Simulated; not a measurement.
M(CO)(SiH3) with several metals: PBE0-D4/def2-TZVP single points on relaxed structures, gas phase. Core potentials for Ag, Au, no spin–orbit coupling. Binding counts from free atoms in the multiplicity of their measured ground term, without zero-point energy. Names give formal oxidation states. The structures are stationary points that may keep the symmetry of their start. Remarks come from the PBE and PBE0 runs and from stability tests at other levels; not every state was tested. HOMO above LUMO (over both spins in singlets and doublets, within one spin in higher multiplets; at PBE or PBE0), or a gap under 0.15 eV within one spin, warns that the state may not be the lowest or that an electron is smeared out.

Estimate the order by gap (eV), lowest first.
A. Au(CO)(SiH3) (CH3AuOSi) (singlet)
B. Ag(CO)(SiH3) (CH3AgOSi) (singlet)
C. Cu(CO)(SiH3) (CH3CuOSi) (singlet)

B (3.98), C (4.09), A (5.01).

In full:

```csv
species,atoms,state,geometry,HOMO (eV),LUMO (eV),gap (eV),vertical IE (eV),vertical triplet (eV),binding per atom (eV),point group (within 0.1 Å),remarks
Cu(CO)(SiH3) (CH3CuOSi),7,singlet,B3LYP-D4/def2-SVP,-6.65,-2.56,4.09,8.64,3.16,3.48,C3v,–
Ag(CO)(SiH3) (CH3AgOSi),7,singlet,PBE0-D4/def2-SVP,-6.47,-2.48,3.98,8.43,3.21,3.39,C3v,–
Au(CO)(SiH3) (CH3AuOSi),7,singlet,PBE-D4/def2-SVP,-7.43,-2.42,5.01,9.36,3.81,3.55,–,gap within one spin near zero at PBE or PBE0 (triplet)
```

The gap (eV) runs from 3.98 (Ag(CO)(SiH3)) to 5.01 (Au(CO)(SiH3)). The vertical IE (eV) runs from 8.43 (Ag(CO)(SiH3)) to 9.36 (Au(CO)(SiH3)). The vertical triplet (eV) runs from 3.16 (Cu(CO)(SiH3)) to 3.81 (Au(CO)(SiH3)).

Wall times with 7 atoms in the input, where recorded: PBE0-D4/def2-TZVP single point (9 runs), 0.95 to 28 s each; B3LYP-D4/def2-SVP relaxation, 12 s; PBE-D4/def2-SVP relaxation, 14 s; PBE0-D4/def2-SVP relaxation, 28 s. They ran on 4 threads of various Arm Neoverse and Intel Xeon processors. Launch command: `dft run in.yaml --threads 4 --pin off --events-out ev --progress --plain --max-ram 3916MiB`. Each time covers all that its run computed. The hosts were shared with other jobs. The program was a development build.
